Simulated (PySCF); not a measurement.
All of these have the formula C4H7B. Method: TDDFT PBE0/def2-SVPD, vertical, gas phase, core orbitals frozen in the response in PySCF. Geometries: PBE0-D3(BJ)/def2-SVP; one conformer of each isolated species. Triplets are in the Tamm–Dancoff approximation. 'Strongest' means the level of largest summed f among the lowest 10 singlets; it needn't be the same kind of state in each.

Task: Rank by computed lowest triplet energy, lowest first.
A. `B[C@@H]1CC1=C`
B. `B[C@H]1[C@H]2C[C@@H]12`
C. `CBC#CC`
D. `B/C=C\C=C`

Result: D (2.56 eV), C (3.65 eV), B (3.99 eV), A (4.15 eV).

```
                SMILES  T1 (eV)  f (strongest)  strongest (eV)  α (au)  first f ≥ 0.01 (nm)  S1 mainly
             B/C=C\C=C     2.56           0.46            4.57    73.8                  272  H→L (95%)
                CBC#CC     3.65           0.64            7.97    67.4                  228  H→L (99%)
B[C@H]1[C@H]2C[C@@H]12     3.99           0.20            7.00    57.6                  186  H→L (98%)
         B[C@@H]1CC1=C     4.15           0.31            7.20    63.6                  234  H→L (91%)
```

H and L stand for HOMO and LUMO.

Cost: 4 timed runs behind this (TDDFT PBE0/def2-SVPD; inputs of 12 atoms) needed 34 to 94 s of wall time each, on one thread of Arm Neoverse N1 (where recorded). Some hosts were shared with other jobs.
